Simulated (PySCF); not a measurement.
## Finite-field polarisability of Ba²⁺ (barium, charge +2)

[Xe], closed-shell 1S. All numbers are calculated (PySCF 2.14, the spin-free X2C one-electron Hamiltonian (Gaussian nucleus), in aug-cc-pwCVTZ-X2C with one added diffuse shell each of s, p, d, f type (12s11p9d5f, 125 functions)). Frozen: [Kr] 4d10. Energy changes in a uniform field (μhartree):

```
axis  F (au)        HF       MP2      CCSD   CCSD(T)
   x  0.0044  -102.096  -103.396  -103.496  -103.661
   x  0.0088  -408.421  -413.627  -414.024  -414.686
```

Task: Derive α along x at CCSD(T) from the two fields.

Result: With ΔE = −αF²/2 − γF⁴/24, α = −(16 ΔE(F) − ΔE(2F))/(6F²) = 10.71 bohr³.

Task: And the mean polarisability at each level?

Result: HF 10.55, MP2 10.68, CCSD 10.69, CCSD(T) 10.71 bohr³.

The same two fields give the second hyperpolarisability, to two digits from the fit; its basis error is larger: HF 210, MP2 220, CCSD 220, CCSD(T) 220 au.
